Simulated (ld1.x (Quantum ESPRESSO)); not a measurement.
## Ag: ultrasoft pseudisation with PBE, scalar-relativistic reference atom.

ld1.x (Quantum ESPRESSO) 7.5 input, shortened:

```
&input
   title='Ag', zed=47., rel=1, dft='PBE', iswitch=3,
   config='[Kr] 4d10 5s1 5p0'
 /
 &inputp
   pseudotype=3, tm=.true., lloc=-2, rcloc=1.45,
   nlcc=.false.,
   which_augfun='PSQ', rmatch_augfun=1.20
 /
6
4S  1  0   2.00   0.00  1.20  1.65  0.0
5S  2  0   1.00   0.00  1.20  1.65  0.0
4P  2  1   6.00   0.00  1.50  1.75  0.0
5P  3  1   0.00   0.00  1.50  1.75  0.0
4D  3  2  10.00   0.00  1.45  1.55  0.0
4D  3  2   0.00  -0.25  1.45  1.55  0.0
 &test
   configts(1)='4s2 4p6 4d10 5s1 5p0'
 /
```

All-electron outer shells of the reference configuration (PBE, scalar-relativistic, ld1.x):

```
shell  level (eV)  outermost node (bohr)  outermost maximum (bohr)
   3p     -557.49                   0.15                      0.32
   3d     -358.48                      –                      0.27
   4s      -95.05                   0.44                      0.82
   4p      -58.57                   0.44                      0.87
   4d       -7.44                   0.43                      1.04
   5s       -4.40                   1.11                      2.49
   5p       -0.74                   1.25                      3.86
```

Problem. Does the generator finish with these settings?

Solution. No. ld1.x (Quantum ESPRESSO) 7.5 stopped with "chargeps: negative rho": the spherical valence density built from the smooth waves and the augmentation charge turned negative at some radius.

Run time: the calculation behind this lasted 0.15 s of wall time on one thread (processor not recorded).
